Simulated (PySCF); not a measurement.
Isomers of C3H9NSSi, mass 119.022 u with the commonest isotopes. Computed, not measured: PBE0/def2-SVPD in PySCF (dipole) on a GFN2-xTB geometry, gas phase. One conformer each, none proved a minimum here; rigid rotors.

Task: Order these by out-of-plane moment Σ m c² = (Ia + Ib − Ic)/2, smallest first.
A. `[CH3:1]/[N:2]=[CH:3]\[SiH2:4][S:5][CH3:6]` with N2–C3–Si4–S5 67°, C3–Si4–S5–C6 171°
B. `[H]/[N:1]=[CH:2]\[CH2:3][CH2:4][S:5][SiH3:6]` with N1–C2–C3–C4 124°, C2–C3–C4–S5 179°, C3–C4–S5–Si6 -80°
C. `[SH:1][SiH2:2][NH:3][CH:4]1[CH2:5][CH2:6]1` with H–S1–Si2–N3 -56°, S1–Si2–N3–C4 175°, Si2–N3–C4–C5 -70°

Result: B (17.99 u·Å²), C (23.33 u·Å²), A (24.92 u·Å²).

Task: Order these by radius of gyration √(Σ m r²/M), smallest first.
A. `[CH3:1]/[N:2]=[CH:3]\[SiH2:4][S:5][CH3:6]` with N2–C3–Si4–S5 67°, C3–Si4–S5–C6 171°
B. `[SH:1][SiH2:2][NH:3][CH:4]1[CH2:5][CH2:6]1` with H–S1–Si2–N3 -56°, S1–Si2–N3–C4 175°, Si2–N3–C4–C5 -70°
C. `[H]/[N:1]=[CH:2]\[CH2:3][CH2:4][S:5][SiH3:6]` with N1–C2–C3–C4 124°, C2–C3–C4–S5 179°, C3–C4–S5–Si6 -80°

Result: A (2.066 Å), B (2.186 Å), C (2.299 Å).

Task: Order these by rotational constant C, smallest first.
A. `[H]/[N:1]=[CH:2]\[CH2:3][CH2:4][S:5][SiH3:6]` with N1–C2–C3–C4 124°, C2–C3–C4–S5 179°, C3–C4–S5–Si6 -80°
B. `[CH3:1]/[N:2]=[CH:3]\[SiH2:4][S:5][CH3:6]` with N2–C3–Si4–S5 67°, C3–Si4–S5–C6 171°
C. `[SH:1][SiH2:2][NH:3][CH:4]1[CH2:5][CH2:6]1` with H–S1–Si2–N3 -56°, S1–Si2–N3–C4 175°, Si2–N3–C4–C5 -70°

Result: A (827.0 MHz), C (926.7 MHz), B (1046 MHz).

```csv
SMILES,point group,Ia (u·Å²),Ib (u·Å²),Ic (u·Å²),κ,μa (D),μb (D),μc (D)
C/N=C\[SiH2]SC,C1,106.31,426.68,483.14,-0.93,1.60,0.64,1.35
[H]/N=C\CCS[SiH3],C1,89.48,557.60,611.10,-0.97,1.50,0.80,0.13
S[SiH2]NC1CC1,C1,72.71,519.33,545.38,-0.98,2.19,0.27,0.19
```

Cost: 3 timed runs behind this (TDDFT PBE0/def2-SVPD; inputs of 15 atoms) took 38 to 53 s of wall time each, on one thread of Arm Neoverse N1 or Arm Neoverse V1 (where recorded). Some hosts were shared, so the times are rough.
